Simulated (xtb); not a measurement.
xtb input (GFN1-xTB):

```bash
xtb mol.xyz --gfn 1 --sp --chrg -1 --uhf 0
```
mol.xyz:
```
4

Si     0.10725614    -0.16236848     0.52794214
F     -0.37054100     1.41778715     0.20037954
F      1.30399675    -0.24843199    -0.65226300
F     -1.10029864    -0.91678197    -0.36935988
```

End of the output:

```
         :::::::::::::::::::::::::::::::::::::::::::::::::::::
         ::                     SUMMARY                     ::
         :::::::::::::::::::::::::::::::::::::::::::::::::::::
         :: total energy             -17.671210208021 Eh    ::
         :: gradient norm              0.007139081100 Eh/a0 ::
         :: HOMO-LUMO gap              5.567123532369 eV    ::
         ::.................................................::
         :: SCC energy               -17.688169666011 Eh    ::
         :: -> electrostatic           0.214260941712 Eh    ::
         :: repulsion energy           0.017600022093 Eh    ::
         :: dispersion energy         -0.000640564103 Eh    ::
         :: halogen bond corr.         0.000000000000 Eh    ::
         :: add. restraining           0.000000000000 Eh    ::
         :: total charge              -1.000000000000 e     ::
         :::::::::::::::::::::::::::::::::::::::::::::::::::::

           -------------------------------------------------
          |                Property Printout                |
           -------------------------------------------------

    * Orbital Energies and Occupations

         #    Occupation            Energy/Eh            Energy/eV
      -------------------------------------------------------------
         1        2.0000           -0.5459200             -14.8552
         2        2.0000           -0.5459200             -14.8552
         3        2.0000           -0.5417307             -14.7412
         4        2.0000           -0.2969821              -8.0813
         5        2.0000           -0.2758190              -7.5054
         6        2.0000           -0.2758190              -7.5054
         7        2.0000           -0.2726499              -7.4192
         8        2.0000           -0.2611187              -7.1054
         9        2.0000           -0.2611187              -7.1054
        10        2.0000           -0.2435092              -6.6262
        11        2.0000           -0.2427979              -6.6069
        12        2.0000           -0.2427979              -6.6069
        13        2.0000           -0.1139139              -3.0998 (HOMO)
        14                          0.0906742               2.4674 (LUMO)
        15                          0.0906742               2.4674
        16                          0.3048654               8.2958
        17                          0.3984882              10.8434
        18                          0.4195642              11.4169
Note: The following floating-point exceptions are signalling: IEEE_DENORMAL
normal termination of xtb
        19                          0.4195642              11.4169
        20                          0.8999254              24.4882
        21                          0.8999254              24.4882
      -------------------------------------------------------------
                  HL-Gap            0.2045880 Eh            5.5671 eV
             Fermi-level           -0.0116198 Eh           -0.3162 eV

  Mulliken/CM5 charges         n(s)   n(p)   n(d)
     1Si    0.11485  0.05924   1.530  1.595  0.760
     2F    -0.37162 -0.35308   1.801  5.570  0.000
     3F    -0.37162 -0.35308   1.801  5.570  0.000
     4F    -0.37162 -0.35308   1.801  5.570  0.000

Wiberg/Mayer (AO) data.
largest (>0.10) Wiberg bond orders for each atom

 ---------------------------------------------------------------------------
     #   Z sym  total        # sym  WBO       # sym  WBO       # sym  WBO
 ---------------------------------------------------------------------------
     1  14 Si   3.170 --     4 F    1.057     2 F    1.057     3 F    1.057
     2   9 F    1.093 --     1 Si   1.057
     3   9 F    1.093 --     1 Si   1.057
     4   9 F    1.093 --     1 Si   1.057
 ---------------------------------------------------------------------------

Topologies differ in total number of bonds
Writing topology from bond orders to xtbtopo.mol

 dipole moment from electron density (au)
     X       Y       Z
  -0.0351   0.0532  -0.1730  total (Debye):    0.469

           -------------------------------------------------
          | TOTAL ENERGY              -17.671210208021 Eh   |
          | GRADIENT NORM               0.007139081100 Eh/α |
          | HOMO-LUMO GAP               5.567123532369 eV   |
           -------------------------------------------------

------------------------------------------------------------------------
------------------------------------------------------------------------
 total:
 SCF:
```
